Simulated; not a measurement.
M(CO)(SMe) with several metals: r2SCAN-D4/def2-TZVP single points on relaxed structures, gas phase. Core potentials for Ag, Au, no spin–orbit coupling. Binding counts from free atoms in the multiplicity of their measured ground term, without zero-point energy. Names give formal oxidation states. The structures are stationary points that may keep the symmetry of their start.

Task: Estimate the order by vertical IE (eV), lowest first.
A. Cu(CO)(SMe) (C2H3CuOS) (singlet)
B. Au(CO)(SMe) (C2H3AuOS) (singlet)
C. Ag(CO)(SMe) (C2H3AgOS) (singlet)

Result: C (7.76), A (8.02), B (8.20).

In full:

| species | atoms | state | geometry | HOMO (eV) | LUMO (eV) | gap (eV) | vertical IE (eV) | vertical triplet (eV) | binding per atom (eV) | point group (within 0.1 Å) |
| --- | --- | --- | --- | --- | --- | --- | --- | --- | --- | --- |
| Cu(CO)(SMe) (C2H3CuOS) | 8 | singlet | r2SCAN-D4/def2-SVP | -5.25 | -3.17 | 2.09 | 8.02 | 2.84 | 4.04 | Cs |
| Au(CO)(SMe) (C2H3AuOS) | 8 | singlet | PBE-D4/def2-SVP | -5.51 | -3.04 | 2.46 | 8.20 | 3.05 | 4.03 | Cs |
| Ag(CO)(SMe) (C2H3AgOS) | 8 | singlet | PBE0-D4/def2-SVP | -5.05 | -3.14 | 1.91 | 7.76 | 2.89 | 3.90 | Cs |

The gap (eV) runs from 1.91 (Ag(CO)(SMe)) to 2.46 (Au(CO)(SMe)). The vertical IE (eV) runs from 7.76 (Ag(CO)(SMe)) to 8.20 (Au(CO)(SMe)). The vertical triplet (eV) runs from 2.84 (Cu(CO)(SMe)) to 3.05 (Au(CO)(SMe)).

Cost: 15 of the runs behind this (inputs of 8 atoms) needed 1.1 to 36 s of wall time each (median 6.5 s), on 2 to 4 threads of various AMD EPYC and Arm Neoverse processors. Among them: PBE0-D4/def2-TZVP single point (3 runs), 1.1 to 6.5 s each on 2 to 4 threads; PBE0-D4/def2-SVP relaxation, 36 s on 4 threads. This isn't a like-for-like benchmark. The hosts were shared with other jobs. The program was a development build.
